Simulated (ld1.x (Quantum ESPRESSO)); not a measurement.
# Building the TM potential for francium (PBE, scalar-relativistic).

francium, norm-conserving Troullier–Martins (Kleinman–Bylander form), made with ld1.x (Quantum ESPRESSO) 7.5 (PBE, scalar-relativistic). Core [Xe] 4f14 5d10 6s2, reference 6p6 6d0 7s0.5 7p0.5. Waves: 7s (bound): rc 4.15 bohr; 6p (bound): rc 2.10 bohr; 6d (bound, empty): rc 4.20 bohr. Local part: the d channel. Core correction: a·sin(br)/r model core, default radius (core density twice the valence density).

Occupied shells without a wave of their own: 7p. They enter only through the test configuration that unscreens the potential, and ld1.x also counts them in the model core charge.

**Question.** Does the generator finish with these settings?

**Answer.** Yes, a potential is produced and its reference levels are reproduced.

**Question.** Estimate the cutoffs (Ry, on a coarse ladder) from which the occupation-weighted sum of valence levels, in a spherical-Bessel basis at the reference potential, stays within 10 and 1 mRy of its value at 400 Ry.

**Answer.** 25 Ry and 40 Ry.

**Question.** Does the potential have ghost states?

**Answer.** Ghost state, extra bound levels that the all-electron valence spectrum of the same l lacks: s at -3.4 eV. A true bound ghost makes a file unfit for plane-wave use.

**Question.** Which valence shell sets the plane-wave cutoff?

**Answer.** 6p: its level needs 35 Ry to come within 1 mRy, against 12 Ry for 7p.

Its largest configuration-test error is -92 meV (6p6 6d0 7s0 7p0). 3 of 7 tests not solved or not reliable. Not counted: 6p6 6d0 7s1 7p0 (solver errors, printed error -2.0 eV); 6p6 6d0 7s0.5 7p0 (solver errors, printed error -544 meV); 6p5 6d0 7s1 7p0 (solver errors, printed error -2.5 eV).

ld1.x takes every shell without a wave as core, so the model core holds the 7p electrons as well and exchange and correlation see them twice. This cancels in the reference configuration, but the file is broken for other ones, and its errors say nothing about a proper core correction.

The run behind this needed 1.9 s of wall time on one thread (processor not recorded).
